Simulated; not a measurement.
`FB[CH2][GeH3]` + H₂S → `FBS` + `[CH3][GeH3]` at 400 K and 1 bar (ligand exchange at a B–C bond).

Program: an electronic-structure code. Geometries: PBE0-D4/def2-TZVP. ΔE: electronic, gas phase. CCSD(T)/CBS is the MP2 limit (def2-TZVPP, def2-QZVPP) plus CCSD(T) − MP2 in def2-TZVPP, frozen cores. This one scheme is used for every species. For Ge outer-core shells are correlated without core-valence functions, which leaves a few kJ/mol of doubt a bond. Scalar relativity is left out up to krypton. Each species was taken in one conformer, which may not be the lowest.

| species | CCSD(T)/CBS energy (Eh) | H − E (kJ/mol) | S (J/(mol·K)) |
| --- | --- | --- | --- |
| `FB[CH2][GeH3]` | -2242.41476 | 203.1 | 369.5 |
| H₂S | -398.97279 | 53.4 | 215.9 |
| `FBS` | -523.64132 | 84.4 | 285.7 |
| `[CH3][GeH3]` | -2117.76728 | 178.0 | 291.9 |

H − E and S are ideal-gas, rigid-rotor, harmonic terms from PBE0-D4/def2-TZVP, for one conformer and one mirror image of each species. 1 Eh = 2625.50 kJ/mol, R = 8.31446 J/(mol·K).

Task: By hand: ΔE, ΔH, ΔS and ΔG.

Result: ΔE = (-523.64132) + (-2117.76728) − (-2242.41476) − (-398.97279) = -0.02105 Eh = -55.3 kJ/mol. Δ(H − E) = 84.4 + 178.0 − 203.1 − 53.4 = 5.9, so ΔH = -49.4 kJ/mol. ΔS = 285.7 + 291.9 − 369.5 − 215.9 = -7.8 J/(mol·K). ΔG = -49.4 − 400 × (-7.8)/1000 = -46.3 kJ/mol.

Task: By hand: the equilibrium constant, and the temperature at which ΔG would vanish if ΔH and ΔS stayed fixed.

Result: log₁₀ K = −ΔG/(RT ln 10) = 6.0. ΔG = 0 at ΔH/ΔS = 6333 K, far beyond where these terms or the molecules hold.

The number of gas molecules stays the same, so ΔS is small and ΔH decides. A doubt of 5 kJ/mol in ΔE shifts log₁₀ K by 0.7 here. Other conformers and mirror images would add mixing entropy, several J/(mol·K) or more a flexible species. These are equilibria of isolated gas molecules and say nothing of rates. Largest T1 diagnostic: 0.014 (customary marks: 0.02 for closed shells, 0.045 for open ones).

Wall times of runs on species here (3 to 10 atoms): PBE0-D4/def2-TZVPP single point (4 runs), 0.25 to 3.7 s each on 2 to 4 threads; CCSD(T)/def2-TZVPP single point (4 runs), 0.3 s to 1.8 min each on 2 to 4 threads; MP2/def2-QZVPP single point (2 runs), 18 to 25 s each on 2 to 4 threads; CCSD(T)/def2-QZVPP single point (2 runs), 8 s to 3.1 min each on 2 threads. The processor was virtual AMD Turin (where recorded). Some hosts were shared, so the times are rough. The program was a development build.
